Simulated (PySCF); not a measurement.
## Dipole moment and polarisability of Ga(NCO)3

Species: Ga(NCO)3, C3GaN3O3.
Geometry (PBE0-D3(BJ)/def2-SVP, Å), atoms numbered from 1 in this order:
```xyz
10
C3GaN3O3 angstrom
Ga    -0.026   -0.015   -0.024
N      1.764    0.006   -0.047
C      2.963   -0.022   -0.051
O      4.129   -0.044   -0.056
N     -0.930    1.530   -0.038
C     -1.426    2.622   -0.019
O     -1.918    3.679   -0.004
N     -0.906   -1.572    0.001
C     -1.483   -2.621    0.084
O     -2.043   -3.641    0.159
```

Level: PBE0/def2-SVPD (PySCF), static field, nuclei fixed, core orbitals frozen in the response. The polarisability tensor in these axes (au):

```
x   104.58   0.49  -1.25
y     0.49 108.94  -1.35
z    -1.25  -1.35  49.50
```

Problem. Give the principal values, the mean and the anisotropy Δα = √{½[(α1 − α2)² + (α2 − α3)² + (α1 − α3)²]}.

Solution. Principal values 49.45, 104.55 and 109.03 au; mean 87.67 au = 12.99 Å³ = 14.46 × 10⁻⁴⁰ C²·m²/J; Δα = 57.47 au (66 % of the mean).

Problem. What is the dipole moment?

Solution. 0.11 D at this geometry.

Problem. Find the Langevin capture rate constant for H3O+ (19.018 u) meeting this molecule (194.920 u), k = 2.342 × 10⁻⁹ cm³/s × √(α in Å³ / reduced mass in u).

Solution. The reduced mass is 17.33 u, so k = 2.03 × 10⁻⁹ cm³/s.

Problem. Form Σ f/ω² (atomic units) for the 15 lowest TDDFT singlets, given as eV and f, and set it beside the mean polarisability, which is this sum over all singlets: 5.61, 0.0000; 5.95, 0.0001; 5.99, 0.0006; 6.20, 0.2029; 6.21, 0.2227; 6.68, 0.0027; 6.83, 0.0000; 6.84, 0.0000; 6.86, 0.0004; 7.06, 0.0495; 7.08, 0.0342; 7.58, 0.0627; 7.71, 0.0007; 7.86, 0.0001; 7.87, 0.0004.

Solution. They add up to 10.32 au, 11.8 % of the 87.67 au; the largest single term is 4.27 au, from the state at 6.21 eV. Terms in order: 0.00, 0.00, 0.01, 3.91, 4.27, 0.04, 0.00, 0.00, 0.01, 0.74, 0.51, 0.81, 0.01, 0.00, 0.01 au. Higher excitations give the rest. The strengths listed sum to 0.577.

Problem. What depolarisation ratio follows for Rayleigh scattering of linearly polarised light, taking the static tensor?

Solution. ρ = 3Δα²/(45ᾱ² + 4Δα²) = 9909.7/(345906 + 13213.0) = 0.0276.

Problem. In a dilute gas of rigid molecules at 250 K, how does the orientational term μ²/3kT compare with the electronic polarisability?

Solution. In Gaussian units μ²/3kT = 0.12 Å³ against 12.99 Å³, a ratio of 0.01; the Debye molar polarisation (4π/3)N_A(α + μ²/3kT) is 33.1 cm³/mol, leaving out the vibrational part.

Geometry: PBE0-D3(BJ)/def2-SVP; no solvent, vibrations or thermal averaging. The calculation is non-relativistic, for gallium too.

The TDDFT PBE0/def2-SVPD run behind this (10 atoms in its input) needed 66 s of wall time on one thread of Arm Neoverse V2, with a peak memory of 0.96 GiB. The host was shared, so the time is rough.
